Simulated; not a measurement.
P XIV, 2 electrons, occupied as [He] (the NIST ground configuration). All-electron calculation, scalar-relativistic Kohn-Sham, LDA (Slater exchange, VWN5 correlation), spin-unpolarised, spherical densities, finite nucleus; Fermi nuclear charge, rms radius 3.1889 fm. Program: a radial shooting solver on a logarithmic mesh with Libxc functionals.

Normalised radial functions P(r) = r R(r), r in bohr:

r	1s
0.009666	0.9601
0.01171	1.1269
0.01419	1.3142
0.0172	1.5208
0.02083	1.7432
0.02525	1.9755
0.03059	2.2080
0.03706	2.4271
0.04491	2.6149
0.05441	2.7496
0.06593	2.8079
0.08053	2.7641
0.09758	2.6064
0.1182	2.3338
0.1433	1.9632
0.1736	1.5314
0.2103	1.0903
0.2548	0.6951
0.3088	0.3877
0.3741	0.1840
0.4533	0.0718
0.5537	0.0209
0.6709	0.0048
0.8129	0.0008
0.985	0.0001
1.193	0.0000
1.446	0.0000

1s: eigenvalue -2716.0 eV, 0 radial nodes, <r> = 0.103 bohr, 90 % of the charge inside 0.183 bohr.

Run time: the calculation behind this took 2.9 s of wall time on one thread (processor not recorded).
